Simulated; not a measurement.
Stepwise reaction of `CCB(F)CC` with hydrogen sulfide, as a gas-phase model of exchange steps in deposition or etching. ΔE in kJ/mol; ΔG adds harmonic PBE0-D4 terms to CCSD(T)/CBS, at 1 bar.

Calculated with an electronic-structure code (gas phase, PBE0-D4/def2-TZVP geometries, no zero-point term in ΔE). CCSD(T)/CBS is the MP2 limit (def2-TZVPP, def2-QZVPP) plus CCSD(T) − MP2 in def2-TZVPP, frozen cores. This one scheme is used for every species. DFT in def2-TZVPP. B3LYP here is the variant with VWN-RPA as its local correlation; programs differ in this. One conformer a species, not always the lowest.

| step | reaction | PBE-D4 | B3LYP-D4 | ωB97M-V | CCSD(T)/CBS | ΔG(600 K) |
| --- | --- | --- | --- | --- | --- | --- |
| 1 | `CCB(F)CC` + H₂S → `CCB(F)S` + `CC` | -79.3 | -75.8 | -71.6 | -72.6 | -58.9 |

**Question.** Give the row of step 2, `CCB(F)S` + H₂S → `FB(S)S` + `CC`. (An estimate is asked.)

**Answer.** Computed: 
```tsv
step	reaction	PBE-D4	B3LYP-D4	ωB97M-V	CCSD(T)/CBS	ΔG(600 K)
2	`CCB(F)S` + H₂S → `FB(S)S` + `CC`	-62.6	-59.0	-55.6	-55.9	-37.9
```

**Question.** By hand: ΔE of the 2 steps together at CCSD(T)/CBS.

**Answer.** (-72.6) + (-55.9) = -128.5 kJ/mol, or -64.2 kJ/mol a step.

In ΔE each step is higher than the one before. All are downhill at CCSD(T)/CBS. ΔG lies between -58.9 and -37.9 kJ/mol a step. PBE-D4 differs from CCSD(T)/CBS by -6.7 to -6.7 kJ/mol a step. Only this route is followed, and other bonds may react first. Isolated molecules leave out the surface, adducts and barriers. Largest T1 diagnostic: 0.013.

Wall-clock times of runs on species here (3 to 16 atoms): PBE-D4/def2-TZVPP single point (5 runs), 0.2 to 3 s each on 2 to 4 threads; B97M-V/def2-TZVPP single point (5 runs), 0.55 to 9 s each on 2 to 4 threads; MP2/def2-QZVPP single point (3 runs), 12 to 30 s each on 2 to 4 threads; CCSD(T)/def2-QZVPP single point (2 runs), 8 s to 4.8 min each on 2 threads. They ran on Arm Neoverse V2 or Intel Xeon 6975P-C (where recorded). Some hosts were shared, and the program was a development build.
